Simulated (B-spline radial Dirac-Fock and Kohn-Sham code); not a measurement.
Neutral curium: differential elastic cross section for electrons at 69 eV

Level of theory: relativistic (Dirac) partial waves in the static field of the Dirac-Fock atom with Furness-McCarthy exchange, without polarisation or absorption potentials; a radial B-spline solver. Below a few hundred eV the neglected polarisation potential matters, most of all at small angles.

```csv
θ (°),dσ/dΩ (a₀²/sr),Sherman function
0,198,0.000
0.5,198,0.000
1,197,0.001
2,194,0.002
4,182,0.004
8,142,0.009
12,95.8,0.015
16,56.9,0.025
24,14.5,0.060
32,2.30,0.081
45,0.705,-0.513
60,0.346,-0.494
75,0.178,0.914
90,0.137,0.829
105,0.325,-0.502
120,1.79,-0.127
135,1.17,-0.054
150,0.158,0.109
165,4.36,-0.004
180,8.11,0.000
```

Question: What integrated cross sections go with this distribution?

Answer: The total elastic cross section is 48.1 a₀², the first transport cross section 13.6 a₀² and the second, weighted with (3/2) sin²θ, 10.6 a₀². The mean deflection is ⟨1 − cos θ⟩ = 0.282, and 14 % of the collisions scatter beyond 90°.

On this grid of angles the cross section has minima near 90°, 150°, from interference among the few low partial waves with large phase shifts.

Phase shifts modulo π (rad) for κ = −1 to −5: 0.529, 0.976, 1.102, 0.425, 1.129.

Values without a named source are computed, but for edge energies of neutral atoms, which are taken from tables.
